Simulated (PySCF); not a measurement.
## Spin-Hamiltonian simulation

Molecule: `C=CCC(F)(F)F`, C$_{4}$H$_{5}$F$_{3}$.

Geometry:
| atom | x (Å) | y (Å) | z (Å) |
| --- | --- | --- | --- |
| C1 | -1.980 | 0.421 | 0.246 |
| C2 | -0.787 | -0.067 | 0.580 |
| C3 | 0.240 | -0.530 | -0.403 |
| C4 | 1.594 | 0.102 | -0.186 |
| F5 | 2.486 | -0.359 | -1.067 |
| F6 | 2.068 | -0.161 | 1.038 |
| F7 | 1.549 | 1.430 | -0.317 |
| H8 | -2.701 | 0.731 | 1.006 |
| H9 | -2.282 | 0.528 | -0.801 |
| H10 | -0.512 | -0.158 | 1.638 |
| H11 | 0.394 | -1.620 | -0.326 |
| H12 | -0.066 | -0.309 | -1.436 |

Computed data (PySCF 2.14): GIAO PBE/pcSseg-2 shieldings, spin–spin couplings from B3LYP/pcJ-1 (spin–dipole term only in couplings to heteroatoms), geometry from PBE0-D3(BJ)/def2-SVP. No relativistic terms, one computed conformer, rapidly exchanging positions averaged, gas phase.

δ = σ(ref) − σ, references computed at the same level: 1H against TMS.

Shifts (ppm): F5/F6/F7 -94.7, H8 5.51, H9 5.49, H10 6.24, H11/H12 2.83.
Couplings (Hz): F5–F6, F5–F7, F6–F7: 60.7; F5–H8, F6–H8, F7–H8: 1.1; F5–H9, F6–H9, F7–H9: 0.7; F5–H10, F6–H10, F7–H10: 0.1; F5–H11, F5–H12, F6–H11, F6–H12, F7–H11, F7–H12: 10.1; H8–H9: 1.8; H8–H10: 11.5; H8–H11, H8–H12: -1.9; H9–H10: 18.3; H9–H11, H9–H12: -2.0; H10–H11, H10–H12: 8.2; H11–H12: -16.1.

The 8-spin Hamiltonian (Zeeman plus full scalar coupling among like nuclei) was diagonalised exactly; lines are Lorentzian, 1.0 Hz wide, and the maxima above 3 % are listed with the tallest set to 100.

Question: Give the 1H peak list of this spin system at 100 MHz.

Answer: 
```tsv
Hz	ppm	height
648.5	6.485	11
640.4	6.404	21
638.2	6.383	8
635.2	6.353	6
632.3	6.323	18
630.2	6.302	17
629.2	6.292	15
627.2	6.272	12
624.2	6.242	14
622.2	6.222	12
621.0	6.210	24
618.9	6.189	28
616.3	6.163	8
613.0	6.130	15
610.9	6.109	45
603.0	6.030	25
557.5	5.575	90
556.6	5.566	100
555.7	5.557	87
555.0	5.550	65
546.3	5.463	26
545.3	5.453	31
544.5	5.445	32
543.4	5.434	29
542.4	5.424	25
541.5	5.415	24
540.1	5.401	29
539.5	5.395	30
538.2	5.382	29
537.6	5.377	27
303.9	3.039	10
302.1	3.021	18
300.2	3.002	10
295.9	2.959	12
293.9	2.939	44
292.1	2.921	62
290.2	2.902	31
285.8	2.858	32
283.9	2.839	76
282.0	2.820	78
280.1	2.801	32
275.7	2.757	30
273.9	2.739	60
271.9	2.720	44
270.0	2.700	13
265.6	2.656	10
263.8	2.638	18
261.9	2.619	10
```

Question: And at 400 MHz?

Answer: 
Hz from δ = 0 (height): 2519.5 (18), 2511.3 (36), 2507.8 (20), 2503.1 (21), 2501.4 (24), 2499.7 (40), 2493.2 (42), 2491.5 (24), 2489.7 (25), 2485.0 (22), 2481.6 (44), 2473.4 (22), 2211.2 (36), 2210.2 (46), 2209.5 (54), 2208.4 (59), 2207.5 (57), 2205.9 (60), 2205.3 (59), 2204.2 (47), 2203.5 (42), 2201.5 (27), 2200.5 (29), 2199.6 (38), 2198.6 (44), 2197.8 (45), 2196.8 (40), 2187.7 (40), 2187.2 (43), 2186.0 (41), 1153.2 (12), 1151.2 (22), 1149.3 (13), 1145.0 (16), 1143.0 (57), 1141.2 (77), 1139.2 (38), 1134.9 (39), 1133.0 (100), 1131.0 (100), 1129.1 (40), 1124.8 (37), 1122.9 (76), 1120.9 (57), 1119.0 (16), 1114.7 (13), 1112.8 (22), 1110.8 (12)

Question: Among coupled protons with different shifts, which pair is furthest from first order, and how does the field change that?

Answer: H8 and H9: Δν/J is about 1.1 at 100 MHz (strongly coupled) and 4.4 at 400 MHz (intermediate, with clear roofing). J in Hz doesn't depend on the field, while Δν in Hz grows in proportion to it.

Unscaled 3J(H,H) at this level run about 10 % above measured values. Couplings across =CH–CH2 type bonds come from one rotamer and its mirror image, and can be 1–2 Hz further off.

Wall time of the runs with 12 atoms in the input: B3LYP/pcJ-1 indirect spin-spin coupling, 42 s; PBE/pcSseg-2 NMR shielding, 60 s. They ran on one thread (processor not recorded). Each time covers all that its run computed.
